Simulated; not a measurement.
Family: H-ended zinc-blende III-V and SiC nanodots of 14 non-hydrogen atoms. All species are isolated molecules in the gas phase. Each species was relaxed from one start; no search for lower structures was made at this level. On relaxation the AlP and AlAs dots lost the threefold symmetry of the zinc-blende fragment, each forming two Al–H–Al bridges, and the AlN dot twisted about its threefold axis; their values belong to these distorted structures. In the def2 sets, In and Sb carry core potentials.

The numbers are results of PBE0-D3(BJ)/def2-SVP // PBE-D3(BJ)/def2-SVP run with an electronic-structure code, not measurements.

| species | vertical ionisation energy (Delta-SCF) (eV) | HOMO–LUMO gap (eV) | LUMO (eV) | dipole moment (D) |
|---|---|---|---|---|
| GaP (Ga7P7H20 nanodot) | … | 5.58 | … | 12.27 |
| InP (In7P7H20 nanodot) | 7.85 | 5.18 | -1.44 | 11.55 |
| InAs | 7.79 | 4.92 | -1.67 | 10.49 |
| AlAs | 8.16 | … | -1.49 | … |
| AlP (Al7P7H20 nanodot) | 8.37 | 5.97 | … | 7.88 |
| GaSb (Ga7Sb7H20 nanodot) | … | 4.83 | -1.88 | 9.86 |
| InSb | 7.58 | 4.46 | -2.05 | … |
| BP | … | 5.89 | -0.99 | 12.14 |
| AlN | 8.33 | 6.91 | -0.07 | 7.86 |
| InN (In7N7H20 nanodot) | … | … | … | 11.91 |
| BN (B7N7H20 nanodot) | 7.94 | 5.96 | … | 13.53 |
| SiC | 8.93 | 7.69 | 0.13 | 1.69 |

Some entries are withheld; supply them.


- GaP (Ga7P7H20 nanodot), vertical ionisation energy (Delta-SCF) (eV): 8.13
- GaP (Ga7P7H20 nanodot), LUMO (eV): -1.25
- AlAs, HOMO–LUMO gap (eV): 5.51
- AlAs, dipole moment (D): 6.24
- AlP (Al7P7H20 nanodot), LUMO (eV): -1.22
- GaSb (Ga7Sb7H20 nanodot), vertical ionisation energy (Delta-SCF) (eV): 7.87
- InSb, dipole moment (D): 9.09
- BP, vertical ionisation energy (Delta-SCF) (eV): 8.31
- InN (In7N7H20 nanodot), vertical ionisation energy (Delta-SCF) (eV): 7.98
- InN (In7N7H20 nanodot), HOMO–LUMO gap (eV): 5.49
- InN (In7N7H20 nanodot), LUMO (eV): -1.18
- BN (B7N7H20 nanodot), LUMO (eV): -0.23
